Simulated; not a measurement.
C3H6GeO (`C#C[CH](O)[GeH3]`), charge 0, multiplicity 1.

**Question.** Give a relaxed structure at PBE0-D4/def2-TZVP. (Best estimate.)

**Answer.** The program gave:
```xyz
11

C     1.7432   -1.6374   -0.2820
C     1.1782   -0.5985   -0.0655
C     0.4314    0.6221    0.1506
O     0.5348    1.5445   -0.9226
Ge   -1.4837    0.1828    0.5194
H     2.2594   -2.5503   -0.4636
H     0.8207    1.1401    1.0310
H     0.4025    1.0603   -1.7431
H    -2.0642   -0.4274   -0.7671
H    -1.5970   -0.8195    1.6785
H    -2.2252    1.4834    0.8643
```
This is one stationary point; other conformers may exist.

Wall-clock time of a run on this molecule (11 atoms): PBE0-D4/def2-TZVP relaxation, 44 s. It ran on 4 threads of Arm Neoverse V1. The host was shared, so the time is rough. The program was a development build.
